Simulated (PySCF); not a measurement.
Cost against size for one kind of job: GIAO PBE0/pcSseg-1 NMR shielding, non-relativistic, gas phase in PySCF 2.14.0, density-fitted response routines; work: shieldings, charges and field gradients. Hardware: an Arm Neoverse V2 with one thread, shared host. Other jobs ran on the host; a repeat could differ by tens of per cent or more.

```csv
species (SMILES),atoms,electrons,basis functions,SCF cycles,wall time
NB(N)Cl,8,40,95,12,?
C/C(Cl)=C\[O-],9,48,112,14,6.4 s
CC#CB(O)O,11,44,127,14,9.5 s
[SiH3][SiH2][C@@H](Br)CCl,14,100,187,11,?
CC[O][GeH2][NH][SiH3],17,84,188,12,24 s
C=C(CCC(F)(F)F)[Se]C,19,106,239,12,?
```

Estimate the withheld figures.

`NB(N)Cl`: 4.2 s; `[SiH3][SiH2][C@@H](Br)CCl`: 28 s; `C=C(CCC(F)(F)F)[Se]C`: 51 s.

With all rows, how does the wall time grow with the number of basis functions N?

A straight line through log(time) against log(N) has slope 2.7 between N = 95 and 239, and the rows scatter about it by a factor of about 1.1 (standard error of the fit). This is a fit to these rows, whose iteration counts differ, not the method's formal scaling.

Which species took longest, and how many times the shortest run?

`C=C(CCC(F)(F)F)[Se]C`, at 51 s: about 12 times the shortest (4.2 s).
